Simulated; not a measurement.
A set of 12 reactions (redistribution), with CCSD(T)/CBS values in kJ/mol:

```json
{"reaction": "`CO[Si](O)(Cl)Cl` + `C[SiH](N)[SeH]` → `CO[Si](Cl)(Cl)[SeH]` + `C[SiH](N)O`", "ΔE": "13.1"}
{"reaction": "`O/C([SiH3])=C/[SiH3]` + `CBC=O` → `O=CB[SiH3]` + `C/C=C(\\O)[SiH3]`", "ΔE": "60.3"}
{"reaction": "`[NH2][Mo](=[O])(=[O])[OH]` + `[NH2][Al]([Cl])[Br]` → `[NH2][Mo](=[O])(=[O])[Cl]` + `[NH2][Al]([OH])[Br]`", "ΔE": "-13.8"}
{"reaction": "`[SiH3]BCS[SiH3]` + `B[Si](C)(F)S` → `C[Si](F)([SiH3])S` + `BSCB[SiH3]`", "ΔE": "-64.8"}
{"reaction": "`[SiH3]BCS[SiH3]` + `BO[SiH](S)Cl` → `[SiH3]O[SiH](S)Cl` + `BSCB[SiH3]`", "ΔE": "-22.4"}
{"reaction": "`[CH3][AlH][N]([SiH3])[SiH3]` + `NBO` → `[CH3][AlH][BH]O` + `NN([SiH3])[SiH3]`", "ΔE": "460.6"}
{"reaction": "`O[CH2][In]([F])[F]` + `CCO[Si](C)(F)F` → `CC[O][In]([F])[F]` + `C[Si](F)(F)CO`", "ΔE": "100.1"}
{"reaction": "`[SiH3][CH]1[CH2][GaH]1` + `COB(F)OC` → `COB(F)O[SiH3]` + `C[CH]1[CH2][GaH]1`", "ΔE": "-84.7"}
{"reaction": "`C=[N][SnH2][CH3]` + `[AlH2][O]C[SiH3]` → `[CH3][SnH2][O][AlH2]` + `C=NC[SiH3]`", "ΔE": "-97.0"}
{"reaction": "`[SiH3][S][GeH3]` + `CS[SiH](F)Cl` → `F[SiH](Cl)[S][GeH3]` + `CS[SiH3]`", "ΔE": "1.3"}
{"reaction": "`S=C[SiH2]Br` + `[F][Zr]([F])([F])[SeH]` → `S=C[SiH2][SeH]` + `[F][Zr]([F])([F])[Br]`", "ΔE": "-30.6"}
{"reaction": "`[AlH2][BH][GeH3]` + `C=C[SiH2]O[SiH3]` → `[AlH2][BH]O[SiH3]` + `C=C[SiH2][GeH3]`", "ΔE": "-28.7"}
```

Gas-phase electronic energies from the program, PBE0-D4/def2-TZVP geometries. CCSD(T)/CBS is the MP2 limit (def2-TZVPP, def2-QZVPP) plus CCSD(T) − MP2 in def2-TZVPP, frozen cores. This one scheme is used for every species. Double bonds are as drawn, so ΔE can hold a change between cis and trans. DFT in def2-TZVPP. B3LYP here is the variant with VWN-RPA as its local correlation; programs differ in this. Elements past krypton have def2 core potentials. For Br, Ga, Ge, In, Mo, Se, Sn, Zr outer-core shells are correlated without core-valence functions, which leaves a few kJ/mol of doubt a bond. Scalar relativity is left out up to krypton. One conformer a species, not always the lowest. Close contacts that the SMILES don't draw, and that count in the energies: S···B 2.10 Å in `B[Si](C)(F)S`.

**Question.** Give the mean, mean absolute and largest difference (level minus CCSD(T)/CBS, kJ/mol) for: PBE-D4, r2SCAN-D4, PBE0-D4, ωB97X-V, ωB97M-V, PBE, PBE0, B3LYP, HF/def2-TZVPP, CCSD(T)/def2-TZVPP, MP2/def2-QZVPP, SCS-MP2/def2-QZVPP, HF/CBS(def2), CCSD/CBS(def2). (Best estimate.)

**Answer.** Computed: 
```
             level  mean  mean absolute  largest
            PBE-D4   0.6           11.1     32.0
         r2SCAN-D4   2.3            4.5     10.3
           PBE0-D4   1.1            6.4    -13.1
           ωB97X-V  -1.4            4.9    -14.9
           ωB97M-V   2.6            3.8      8.3
               PBE  -0.2           11.4    -30.8
              PBE0   0.4            6.9    -17.2
             B3LYP   1.2            6.6     17.1
     HF/def2-TZVPP   0.5           10.9    -34.0
CCSD(T)/def2-TZVPP  -0.6            2.0     -6.3
    MP2/def2-QZVPP  -0.8            7.0    -23.4
SCS-MP2/def2-QZVPP  -1.6            4.4    -20.9
      HF/CBS(def2)   0.1           10.8    -33.9
    CCSD/CBS(def2)   0.1            2.5     -8.5
```

The largest T1 diagnostic in the set is 0.025, for `[NH2][Mo](=[O])(=[O])[OH]` (customary mark 0.02).

CCSD(T)/CBS is a level of theory with its own doubt, and the functionals carry their triple-zeta basis error, so these figures describe this set and don't rank the functionals.

Wall times of runs on species here (5 to 15 atoms): PBE-D4/def2-TZVPP single point (46 runs), 0.95 to 5.5 s each on 2 to 4 threads, plus one NVIDIA H100 GPU for 4 of the runs; r2SCAN-D4/def2-TZVPP single point (46 runs), 1.6 to 10 s each on 2 to 4 threads, plus one NVIDIA H100 GPU for 4 of the runs; wB97X-V/def2-TZVPP single point (46 runs), 2.1 to 22 s each on 2 to 4 threads, plus one NVIDIA H100 GPU for 4 of the runs; wB97M-V/def2-TZVPP single point (46 runs), 2.7 to 29 s each on 2 to 4 threads, plus one NVIDIA H100 GPU for 4 of the runs; PBE0-D4/def2-TZVP relaxation (46 runs), 6.5 s to 4.4 min each on 2 to 4 threads, plus one NVIDIA H100 GPU for 5 of the runs; CCSD(T)/def2-TZVPP single point (46 runs), 3.3 s to 17 min each on 2 to 4 threads, plus one NVIDIA H100 GPU for 5 of the runs. They ran on various AMD EPYC, Arm Neoverse and Intel Xeon processors (where recorded). Some hosts and some GPUs were shared, and the program was a development build.
